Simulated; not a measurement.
InH3 adduct: r2SCAN-D4/def2-TZVP single points on relaxed structures, gas phase. Core potentials for In, no spin–orbit coupling. Binding counts from free atoms in the multiplicity of their measured ground term, without zero-point energy. A dash marks a value that wasn't run or was left out as unsound. The structures are stationary points that may keep the symmetry of their start. Remarks come from the PBE and PBE0 runs and from stability tests at other levels; not every state was tested. HOMO above LUMO (over both spins in singlets and doublets, within one spin in higher multiplets; at PBE or PBE0), or a gap under 0.15 eV within one spin, warns that the state may not be the lowest or that an electron is smeared out.

```tsv
species	atoms	state	geometry	HOMO (eV)	LUMO (eV)	gap (eV)	vertical IE (eV)	vertical triplet (eV)	binding per atom (eV)	point group (within 0.1 Å)	remarks
In(H2S)H3 (InH5S)	7	singlet	r2SCAN-D4/def2-TZVP	-6.75	-1.15	5.59	9.68	5.35	2.27	Cs	gap within one spin near zero at PBE or PBE0 (+1 doublet), HOMO above LUMO (+1 doublet), gap within one spin near zero at PBE or PBE0 (triplet), HOMO above LUMO (triplet)
In(H2O)H3 (InOH5)	7	singlet	PBE-D4/def2-TZVP	-6.71	-1.25	5.46	9.72	5.10	2.56	Cs	gap within one spin near zero at PBE or PBE0 (+1 doublet), HOMO above LUMO (+1 doublet), gap within one spin near zero at PBE or PBE0 (triplet), HOMO above LUMO (triplet)
In(PH3)H3 (InPH6)	8	singlet	B3LYP-D4/def2-TZVP	-6.71	-0.79	5.92	9.59	5.52	2.31	–	gap within one spin near zero at PBE or PBE0 (+1 doublet), HOMO above LUMO (+1 doublet), gap within one spin near zero at PBE or PBE0 (triplet), HOMO above LUMO (triplet)
In(NH3)H3 (InNH6)	8	singlet	PBE-D4/def2-TZVP	-6.41	-0.72	5.69	9.40	5.37	2.63	–	gap within one spin near zero at PBE or PBE0 (+1 doublet), HOMO above LUMO (+1 doublet), gap within one spin near zero at PBE or PBE0 (triplet), HOMO above LUMO (triplet)
In(CNMe)H3 (C2H6InN)	10	singlet	r2SCAN-D4/def2-SVP	-6.28	-1.57	4.71	9.14	5.49	3.38	C3v	gap within one spin near zero at PBE or PBE0 (+1 doublet), HOMO above LUMO (+1 doublet), gap within one spin near zero at PBE or PBE0 (triplet)
In(NCMe)H3 (C2H6InN)	10	singlet	PBE-D4/def2-SVP	-6.24	-1.31	4.93	9.14	5.46	3.47	–	gap within one spin near zero at PBE or PBE0 (+1 doublet), HOMO above LUMO (+1 doublet), gap within one spin near zero at PBE or PBE0 (triplet), HOMO above LUMO (triplet)
In(OMe2)H3 (C2H9InO)	13	singlet	r2SCAN-D4/def2-SVP	-6.51	-0.77	5.75	9.33	5.28	3.29	Cs	gap within one spin near zero at PBE or PBE0 (+1 doublet), HOMO above LUMO (+1 doublet), gap within one spin near zero at PBE or PBE0 (triplet), HOMO above LUMO (triplet)
In(NHMe2)H3 (C2H10InN)	14	singlet	PBE-D4/def2-SVP	-6.41	-0.52	5.89	–	5.47	3.29	–	gap within one spin near zero at PBE or PBE0 (+1 doublet), HOMO above LUMO (+1 doublet), gap within one spin near zero at PBE or PBE0 (triplet), HOMO above LUMO (triplet)
In(phosphinine)H3 (C5H8InP)	15	singlet	PBE0-D4/def2-SVP	-6.46	-2.88	3.58	–	3.14	4.02	Cs	gap within one spin near zero at PBE or PBE0 (+1 doublet)
In(AsMe3)H3 (C3H12AsIn)	17	singlet	PBE-D4/def2-SVP	-6.39	-0.22	6.17	–	5.80	3.33	C3	gap within one spin near zero at PBE or PBE0 (+1 doublet), gap within one spin near zero at PBE or PBE0 (triplet)
```

Task: Estimate the rows for In(CO)H3 (CH3InO) (singlet, PBE-D4/def2-TZVP geometry); In(PF3)H3 (InPH3F3) (singlet, r2SCAN-D4/def2-SVP geometry); In(NH2Me)H3 (CH8InN) (singlet, PBE0-D4/def2-SVP geometry); In(OCMe2)H3 (C3H9InO) (singlet, r2SCAN-D4/def2-SVP geometry).

Result: 
```
              species  atoms    state            geometry  HOMO (eV)  LUMO (eV)  gap (eV)  vertical IE (eV)  vertical triplet (eV)  binding per atom (eV)  point group (within 0.1 Å)                                                                                                                                                                     remarks
    In(CO)H3 (CH3InO)      6  singlet    PBE-D4/def2-TZVP      -7.08      -2.92      4.16             10.04                   5.18                   3.16                           –                             gap within one spin near zero at PBE or PBE0 (+1 doublet), HOMO above LUMO (+1 doublet), gap within one spin near zero at PBE or PBE0 (triplet)
  In(PF3)H3 (InPH3F3)      8  singlet  r2SCAN-D4/def2-SVP      -7.28      -1.90      5.38             10.20                   5.44                   2.94                           –  gap within one spin near zero at PBE or PBE0 (+1 doublet), HOMO above LUMO (+1 doublet), gap within one spin near zero at PBE or PBE0 (triplet), HOMO above LUMO (triplet)
 In(NH2Me)H3 (CH8InN)     11  singlet    PBE0-D4/def2-SVP      -6.39      -0.57      5.82              9.33                   5.47                   3.05                          Cs  gap within one spin near zero at PBE or PBE0 (+1 doublet), HOMO above LUMO (+1 doublet), gap within one spin near zero at PBE or PBE0 (triplet), HOMO above LUMO (triplet)
In(OCMe2)H3 (C3H9InO)     14  singlet  r2SCAN-D4/def2-SVP      -6.39      -2.49      3.90                 –                   3.94                   3.62                           –                                                                                     gap within one spin near zero at PBE or PBE0 (+1 doublet), HOMO above LUMO (+1 doublet)
```

The gap (eV) runs from 3.58 (In(phosphinine)H3) to 6.17 (In(AsMe3)H3). The vertical IE (eV) runs from 9.14 (In(CNMe)H3) to 10.20 (In(PF3)H3). The vertical triplet (eV) runs from 3.14 (In(phosphinine)H3) to 5.80 (In(AsMe3)H3).

Run times: 66 of the runs behind this (inputs of 6 to 17 atoms) needed 0.8 to 70 s of wall time each (median 6.5 s), on 2 to 4 threads of various AMD EPYC, Arm Neoverse and Intel Xeon processors. Of these: PBE0-D4/def2-TZVP single point (14 runs, 6 to 17 atoms), 0.8 to 11 s each on 2 to 4 threads; PBE-D4/def2-TZVP relaxation (3 runs, 6 to 8 atoms), 2.2 to 13 s each on 4 threads; r2SCAN-D4/def2-TZVP relaxation (7 atoms), 5.5 s on 4 threads; r2SCAN-D4/def2-TZVP single point (38 runs, 6 to 17 atoms), 1.4 to 66 s each on 2 to 4 threads; r2SCAN-D4/def2-SVP relaxation (4 runs, 8 to 14 atoms), 9.5 to 70 s each on 2 to 4 threads; PBE0-D4/def2-SVP relaxation (2 runs, 11 to 15 atoms), 38 to 48 s each on 4 threads. Launch command of the longest: `dft run in.yaml --threads 4 --pin off --events-out ev --progress --plain --max-ram 3916MiB`. Each time covers all that its run computed. The hosts were shared with other jobs. The program was a development build.
